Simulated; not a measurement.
In3+, configuration [Ar] 3d10 4s2 4p5 4d10 4f1 (not the ground configuration).

Calculated with a radial shooting solver on a logarithmic mesh with Libxc functionals: scalar-relativistic Kohn-Sham, SCAN, spin-polarised, spherical densities, finite nucleus; open shells are filled with parallel spins first (spin-orbit coupling, left out, can overturn this in heavy ions); meta-GGA in the generalised Kohn-Sham scheme; Fermi nuclear charge, rms radius 4.6156 fm.

Energy parts (eV):
| part | energy |
|---|---|
| total | -159919.399 |
| kinetic | 166688.502 |
| electron-nucleus | -384772.188 |
| Hartree | 62490.454 |
| exchange-correlation | -4326.167 |

Orbitals (lengths in bohr, moments of r in powers of bohr; <r^-3> diverges for s and p1/2):
| orbital | occ. | eigenvalue (eV) | <r^2> | <r^-3> | <1/r> |
|---|---|---|---|---|---|
| 1s up | 1 | -27851.24 | 0.001195 | - | 51.85 |
| 1s down | 1 | -27850.92 | 0.001195 | - | 51.85 |
| 2s up | 1 | -4223.353 | 0.01945 | - | 11.83 |
| 2s down | 1 | -4223.180 | 0.01945 | - | 11.83 |
| 2p up | 3 | -3791.766 | 0.01536 | 4376 | 11.38 |
| 2p down | 3 | -3791.456 | 0.01536 | 4375 | 11.38 |
| 3s up | 1 | -843.1293 | 0.1382 | - | 4.197 |
| 3s down | 1 | -842.8928 | 0.1382 | - | 4.195 |
| 3p up | 3 | -700.4913 | 0.1394 | 804.2 | 3.990 |
| 3p down | 3 | -700.1721 | 0.1393 | 803.7 | 3.989 |
| 3d up | 5 | -479.9420 | 0.1249 | 110.0 | 3.754 |
| 3d down | 5 | -479.5589 | 0.1248 | 110.0 | 3.754 |
| 4s up | 1 | -165.1426 | 0.8034 | - | 1.636 |
| 4s down | 1 | -163.2549 | 0.8064 | - | 1.633 |
| 4p up | 3 | -122.0101 | 0.9431 | 141.9 | 1.490 |
| 4p down | 2 | -120.2905 | 0.9487 | 141.0 | 1.486 |
| 4d up | 5 | -58.8594 | 1.418 | 13.82 | 1.204 |
| 4d down | 5 | -57.5178 | 1.434 | 13.64 | 1.197 |
| 4f up | 1 | -12.1302 | 16.17 | 0.1230 | 0.3352 |

The highest occupied level is 4f up at -12.130 eV. Summed over all electrons, <r^2> = 39.26 bohr^2, which gives a Langevin (diamagnetic) susceptibility term of -31.1 x 10^-6 cm^3/mol. The density falls to 0.001 e/bohr^3 at r = 4.24 bohr. Spin moment in Bohr magnetons: 2.

The calculation behind this needed 0.2 s on one thread (processor not recorded).
